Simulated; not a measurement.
Ionisation ladder of mendelevium, from Md to Md21+. Each ion is in the ground configuration listed by NIST, and IE = E(next ion) - E(this ion). Calculated with a radial shooting solver on a logarithmic mesh with Libxc functionals: non-relativistic Kohn-Sham, LDA (Slater exchange, Perdew-Wang correlation), spin-unpolarised, spherical densities, point nucleus; relativity is left out, which matters for an element this heavy.

Md: configuration [Rn] 5f13 7s2; E (hartree) -32024.7370; IE, Delta-SCF (eV) 5.772; -e(HOMO) (eV) 3.482; HOMO 7s; <r> HOMO (bohr) 4.52; IE, NIST (eV) 6.6; kind semi-emp.; error (eV) -0.808
Md+: configuration [Rn] 5f13 7s1; E (hartree) -32024.5249; IE, Delta-SCF (eV) 10.596; -e(HOMO) (eV) 8.156; HOMO 7s; <r> HOMO (bohr) 4.09; IE, NIST (eV) 12.4; kind semi-emp.; error (eV) -1.804
Md2+: configuration [Rn] 5f13; E (hartree) -32024.1355; IE, Delta-SCF (eV) 36.367; -e(HOMO) (eV) 28.132; HOMO 5f; <r> HOMO (bohr) 0.995; IE, NIST (eV) 24.3; kind semi-emp.; error (eV) +12.067
Md3+: configuration [Rn] 5f12; E (hartree) -32022.7990; IE, Delta-SCF (eV) 53.755; -e(HOMO) (eV) 44.840; HOMO 5f; <r> HOMO (bohr) 0.964; IE, NIST (eV) 40.0; kind semi-emp.; error (eV) +13.755
Md4+: configuration [Rn] 5f11; E (hartree) -32020.8235; IE, Delta-SCF (eV) 72.384; -e(HOMO) (eV) 62.876; HOMO 5f; <r> HOMO (bohr) 0.938; IE, NIST (eV) 54; kind theory; error (eV) +18.284
Md5+: configuration [Rn] 5f10; E (hartree) -32018.1635; IE, Delta-SCF (eV) 92.113; -e(HOMO) (eV) 79.844; HOMO 6p; <r> HOMO (bohr) 1.53; IE, NIST (eV) 76; kind theory; error (eV) +16.113
Md6+: configuration [Rn] 5f9; E (hartree) -32014.7784; IE, Delta-SCF (eV) 112.84; -e(HOMO) (eV) 95.862; HOMO 6p; <r> HOMO (bohr) 1.48; IE, NIST (eV) 96; kind theory; error (eV) +16.8
Md7+: configuration [Rn] 5f8; E (hartree) -32010.6315; IE, Delta-SCF (eV) 134.49; -e(HOMO) (eV) 112.55; HOMO 6p; <r> HOMO (bohr) 1.44; IE, NIST (eV) 115; kind theory; error (eV) +19.4
Md8+: configuration [Rn] 5f7; E (hartree) -32005.6891; IE, Delta-SCF (eV) 157.00; -e(HOMO) (eV) 129.86; HOMO 6p; <r> HOMO (bohr) 1.41; IE, NIST (eV) 144; kind theory; error (eV) +13.1
Md9+: configuration [Rn] 5f6; E (hartree) -31999.9196; IE, Delta-SCF (eV) 180.31; -e(HOMO) (eV) 147.76; HOMO 6p; <r> HOMO (bohr) 1.37; IE, NIST (eV) 162; kind theory; error (eV) +18.3
Md10+: configuration [Rn] 5f5; E (hartree) -31993.2933; IE, Delta-SCF (eV) 204.39; -e(HOMO) (eV) 166.21; HOMO 6p; <r> HOMO (bohr) 1.34; IE, NIST (eV) 187; kind theory; error (eV) +17.4
Md11+: configuration [Rn] 5f4; E (hartree) -31985.7822; IE, Delta-SCF (eV) 106.20; -e(HOMO) (eV) 185.21; HOMO 6p; <r> HOMO (bohr) 1.31; IE, NIST (eV) 215; kind theory; error (eV) -108.8
Md12+: configuration [Hg] 5f7 6p2; E (hartree) -31981.8796; IE, Delta-SCF (eV) 232.00; -e(HOMO) (eV) 194.88; HOMO 6p; <r> HOMO (bohr) 1.33; IE, NIST (eV) 240; kind theory; error (eV) -8.0
Md13+: configuration [Hg] 5f6 6p2; E (hartree) -31973.3538; IE, Delta-SCF (eV) 223.07; -e(HOMO) (eV) 214.43; HOMO 6p; <r> HOMO (bohr) 1.30; IE, NIST (eV) 260; kind theory; error (eV) -36.9
Md14+: configuration [Hg] 5f6 6p1; E (hartree) -31965.1561; IE, Delta-SCF (eV) 240.47; -e(HOMO) (eV) 231.74; HOMO 6p; <r> HOMO (bohr) 1.29; IE, NIST (eV) 282; kind theory; error (eV) -41.5
Md15+: configuration [Hg] 5f6; E (hartree) -31956.3192; IE, Delta-SCF (eV) 298.23; -e(HOMO) (eV) 273.77; HOMO 6s; <r> HOMO (bohr) 1.21; IE, NIST (eV) 307; kind theory; error (eV) -8.8
Md16+: configuration [Hg] 5f5; E (hartree) -31945.3593; IE, Delta-SCF (eV) 325.27; -e(HOMO) (eV) 295.19; HOMO 6s; <r> HOMO (bohr) 1.19; IE, NIST (eV) 334; kind theory; error (eV) -8.7
Md17+: configuration [Hg] 5f4; E (hartree) -31933.4060; IE, Delta-SCF (eV) 352.94; -e(HOMO) (eV) 317.04; HOMO 6s; <r> HOMO (bohr) 1.17; IE, NIST (eV) 360; kind theory; error (eV) -7.1
Md18+: configuration [Hg] 5f3; E (hartree) -31920.4357; IE, Delta-SCF (eV) 381.22; -e(HOMO) (eV) 339.33; HOMO 6s; <r> HOMO (bohr) 1.16; IE, NIST (eV) 386; kind theory; error (eV) -4.8
Md19+: configuration [Hg] 5f2; E (hartree) -31906.4260; IE, Delta-SCF (eV) 410.11; -e(HOMO) (eV) 362.03; HOMO 6s; <r> HOMO (bohr) 1.14; IE, NIST (eV) 412; kind theory; error (eV) -1.9
Md20+: configuration [Hg] 5f1; E (hartree) -31891.3547; IE, Delta-SCF (eV) 439.58; -e(HOMO) (eV) 385.15; HOMO 6s; <r> HOMO (bohr) 1.12; IE, NIST (eV) 438; kind theory; error (eV) +1.6
Md21+: configuration [Hg]; E (hartree) -31875.2002; IE, Delta-SCF (eV) 418.78; -e(HOMO) (eV) 408.67; HOMO 6s; <r> HOMO (bohr) 1.11; IE, NIST (eV) 462; kind theory; error (eV) -43.2

Reference values: NIST Atomic Spectra Database (exp. = measured, semi-emp. = semi-empirical, theory = theoretical value adopted there). Errors are taken from the NIST values before rounding. The ionisation energy per charge of the ion left behind rises most, in proportion, at Md2+ ([Rn] 5f13), from 5.298 to 12.122 eV. Against the entries that are not theoretical the mean signed error is +14.3 % and the largest +49.7 %. Relativity is left out here, which matters for elements this heavy. Spin polarisation and multiplet splitting are left out, so open shells lie too high by an amount that depends on their filling. Where the value falls from one ion to the next, the NIST configurations are not the lowest of this model.

Beside tabulated values, note that spin-unpolarised runs miss the spin-polarisation part of the exchange energy of open shells.

Time and hardware: 23 timed runs behind this needed 0.12 to 2.8 s of wall time each (median 0.13 s), on one thread (processor not recorded).
